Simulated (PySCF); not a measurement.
Chlorogermylene, ClGeH (singlet state).
Geometry (PBE0-D3(BJ)/def2-SVP, Å), atoms numbered from 1 in this order:
```
atom  x, y, z in Å
Cl1    1.553   -0.392    0.067
Ge2   -0.293    0.787   -0.052
H3    -1.254   -0.497   -0.060
```

The closed-shell ground state was solved at several levels (PySCF, density fitting, gas phase). The calculation is non-relativistic and has no spin–orbit coupling, an omission that weighs most on germanium.

| level | basis functions | total energy (Eh) | HOMO (eV) | LUMO (eV) | gap (eV) | dipole (D) |
| --- | --- | --- | --- | --- | --- | --- |
| CAM-B3LYP/pcSseg-2 | 120 | -2538.0197 | -8.50 | -2.11 | 6.39 | 2.04 |
| PBE0/pcSseg-1 | 70 | -2537.1582 | -7.26 | -3.18 | 4.08 | 1.97 |

(1) What might PBE0/def2-SVPD (73 basis functions) give for the same quantities?

(2) How far do the dipole and the HOMO energy spread over the levels?

Results:

(1) Total energy -2537.0005 Eh, HOMO -7.23 eV, LUMO -3.14 eV, gap 4.09 eV, dipole 1.88 D.

(2) The dipole runs from 1.88 to 2.04 D (mean 1.96 D) and the HOMO from -8.50 to -7.23 eV.

Wall-clock times with 3 atoms in the input: TDDFT PBE0/def2-SVPD, 4 s on one thread of AMD EPYC; PBE0/pcSseg-1 NMR shielding, 4.4 s on one thread of Intel Xeon Platinum 8259CL; CAM-B3LYP/pcSseg-2 NMR shielding, 9.8 s on one thread of Intel Xeon Platinum 8259CL. This isn't a like-for-like benchmark. The hosts were shared with other jobs.
